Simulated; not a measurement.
Removal energies from the radium ion Ra12+, [Xe] 4f14 5d(3/2: 4, 5/2: 4), by Delta-SCF beside the eigenvalue of the level emptied. Calculated with a radial shooting solver on a logarithmic mesh with Libxc functionals: Dirac Kohn-Sham, relativistic LDA (MacDonald-Vosko exchange, VWN5 correlation), spin-unpolarised, spherical densities, finite nucleus; Fermi nuclear charge, rms radius of each element as measured or else 0.836 A^(1/3) + 0.57 fm. Sub-shells are occupied by j as written (lower j first in brackets).

removed from,final configuration,Delta-SCF (eV),-eigenvalue (eV)
5d5/2,"[Xe] 4f14 5d(3/2: 4, 5/2: 3)",252.12,240.44
5d3/2,"[Xe] 4f14 5d(3/2: 3, 5/2: 4)",258.79,246.87
5p3/2,"[Kr] 4d10 4f14 5s2 5p(1/2: 2, 3/2: 3) 5d(3/2: 4, 5/2: 4)",339.75,326.80
5p1/2,"[Kr] 4d10 4f14 5s2 5p(1/2: 1, 3/2: 4) 5d(3/2: 4, 5/2: 4)",381.68,367.79

Cost: 5 timed runs behind this needed 0.2 s of wall time each, on one thread (processor not recorded).
